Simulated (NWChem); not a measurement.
|  | SMILES | formula | geometry optimised at |
|---|---|---|---|
| A | F[Si@H]1CO[SiH2]1 | CH5FOSi2 | PBE0/def2-SVP |
| B | [Mg]=[O] | MgO | B3LYP/6-31G* (spherical d) |
| C | [S](C)[Be][SH] | CH4BeS2 | PBE0/def2-SVP |
| D | [AlH2][CH3] | CH5Al | PBE0/def2-SVP |

Question: Rank by lowest singlet excitation energy, lowest first, as NWChem gives it at Hartree-Fock/6-31+G*, CIS. Flexible species stand in one conformer each, which need not be the lowest.

Answer: B (0.74 eV), C (5.80 eV), D (6.39 eV), A (6.76 eV)
